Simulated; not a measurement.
The sulfur ion S+, configuration [Ne] 3s1 3p3 4p1 (not the ground configuration). Method: Dirac Kohn-Sham, PBE, spin-unpolarised, spherical densities, finite nucleus; open shells fill j = l - 1/2 first; Fermi nuclear charge, rms radius 3.2611 fm; computed with a radial shooting solver on a logarithmic mesh with Libxc functionals.

Unscreened Slater integrals over Kohn-Sham orbitals (eV). Large and small components are both included. Empty in this configuration: 4p3/2.

integral,value
"F0(4p1/2,4p1/2)",4.6951
"F0(4p1/2,3p3/2)",6.0124
"G2(4p1/2,3p3/2)",0.41769
"F0(4p1/2,3p1/2)",6.0146
"G0(4p1/2,3p1/2)",0.34969
"F0(4p1/2,3s1/2)",6.0845
"G1(4p1/2,3s1/2)",0.47301
"F0(4p1/2,4p3/2)",4.6902
"G2(4p1/2,4p3/2)",2.5360
"F0(3p3/2,3p3/2)",13.856
"F2(3p3/2,3p3/2)",7.0444
"F0(3p3/2,3p1/2)",13.879
"G2(3p3/2,3p1/2)",7.0547
"F0(3p3/2,3s1/2)",14.625
"G1(3p3/2,3s1/2)",9.7331
"F0(3p3/2,4p3/2)",6.0009
"F2(3p3/2,4p3/2)",1.3357
"G0(3p3/2,4p3/2)",0.34920
"G2(3p3/2,4p3/2)",0.41754
"F0(3p1/2,3p1/2)",13.902
"F0(3p1/2,3s1/2)",14.653
"G1(3p1/2,3s1/2)",9.7591
"F0(3p1/2,4p3/2)",6.0031
"G2(3p1/2,4p3/2)",0.41770
"F0(3s1/2,3s1/2)",15.542
"F0(3s1/2,4p3/2)",6.0729
"G1(3s1/2,4p3/2)",0.47549
"F0(4p3/2,4p3/2)",4.6852
"F2(4p3/2,4p3/2)",2.5337

The run behind this took 0.07 s (wall time) on one thread (processor not recorded).
